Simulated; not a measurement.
`BC(F)[SiH2][SiH3]` + `C#CC[SiH3]` → `C#CC([SiH3])[SiH3]` + `BC(F)[SiH3]`  (formal exchange of groups at the Si–Si bond)

Isolated molecules relaxed with PBE0-D4/def2-TZVP; ΔE leaves out vibrations. CBS: MP2 limit from def2 TZ/QZ plus the TZ coupled-cluster correction, frozen cores. Functionals use def2-TZVPP. B3LYP here is the variant with VWN-RPA as its local correlation; programs differ in this. One conformer a species, not always the lowest.

```json
{"level": "B3LYP-D4", "ΔE (kcal/mol)": "-0.4", "difference from CCSD(T)/CBS": "0.5"}
{"level": "ωB97M-V", "ΔE (kcal/mol)": "-1.5", "difference from CCSD(T)/CBS": "-0.6"}
{"level": "B3LYP", "ΔE (kcal/mol)": "0.6", "difference from CCSD(T)/CBS": "1.5"}
{"level": "HF/def2-TZVPP", "ΔE (kcal/mol)": "-2.5", "difference from CCSD(T)/CBS": "-1.6"}
{"level": "MP2/def2-TZVPP", "ΔE (kcal/mol)": "-3.1", "difference from CCSD(T)/CBS": "-2.2"}
{"level": "SCS-MP2/def2-TZVPP", "ΔE (kcal/mol)": "-3.1", "difference from CCSD(T)/CBS": "-2.2"}
{"level": "HF/def2-QZVPP", "ΔE (kcal/mol)": "-2.6", "difference from CCSD(T)/CBS": "-1.7"}
{"level": "MP2/def2-QZVPP", "ΔE (kcal/mol)": "-3.2", "difference from CCSD(T)/CBS": "-2.3"}
{"level": "SCS-MP2/def2-QZVPP", "ΔE (kcal/mol)": "-3.1", "difference from CCSD(T)/CBS": "-2.2"}
{"level": "MP2/CBS(def2)", "ΔE (kcal/mol)": "-3.1", "difference from CCSD(T)/CBS": "-2.2"}
{"level": "CCSD(T)/CBS", "ΔE (kcal/mol)": "-0.9", "difference from CCSD(T)/CBS": "0"}
```

Largest T1 diagnostic among the species: 0.014.

From PBE to PBE0 (25 % exact exchange), in def2-TZVPP and without D4, ΔE moves by −1.1 kcal/mol. The D4 term adds −1.1 kcal/mol with B3LYP and −0.5 kcal/mol with PBE0; it sums over pairs of atoms, weighted by their polarisabilities, and B3LYP, whose exchange is more repulsive, gets the larger term.

CCSD(T)/CBS has its own doubt, a few kJ/mol and more with outer-core shells, so smaller differences from it don't rank the levels.

Wall times of runs on species here (10 to 13 atoms): PBE0-D4/def2-TZVPP single point (4 runs), 2.4 to 4.1 s each on 2 to 4 threads; B97M-V/def2-TZVPP single point (2 runs), 6.5 to 13 s each on 2 threads; PBE0-D4/def2-TZVP relaxation (4 runs), 17 s to 1.9 min each on 2 to 4 threads; PBE0-D4/def2-TZVP vibrational analysis (2 runs), 1.9 to 2.2 min each on 2 threads. They ran on various AMD EPYC, Arm Neoverse and Intel Xeon processors. The hosts were shared, and the program was a development build.
